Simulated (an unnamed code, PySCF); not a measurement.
The unnamed-code input:
Unnamed-code input:
```yaml
crystal:
  periodic: [false, false, false]
  atoms:
    - {symbol: N, position_ang: [-1.11207951, 0.18770142, -0.08796653]}
    - {symbol: N, position_ang: [-0.06669695, -0.37241031, 0.09662560]}
    - {symbol: O, position_ang: [1.03142941, 0.16162027, -0.00757669]}
basis:
  gaussian:
    orbitals: 6-311G__.json
magnetization: {spin_polarized: true, initial_magnetization: 2}
correlation: {method: mp2, electrons: outside_noble_gas}
accuracy: high
```
The basis file holds 6-311G** in the JSON format of the Basis Set Exchange.

### Question
Write the same job for PySCF.

### Answer
One answer among several that fit: 
```python
from pyscf import gto, scf, mp

mol = gto.M(
    atom='''
N    -1.11207951    0.18770142   -0.08796653
N    -0.06669695   -0.37241031    0.09662560
O     1.03142941    0.16162027   -0.00757669
''',
    basis='6-311g**',
    spin=2,
    verbose=4,
)

mf = scf.UHF(mol)
mf.kernel()

pt = mp.MP2(mf, frozen=3)
pt.kernel()
print('E(MP2) = %.10f' % pt.e_tot)
```

Both were run: the unnamed code gave -184.115648 Eh and PySCF -184.115649 Eh, 0.000 mEh apart.
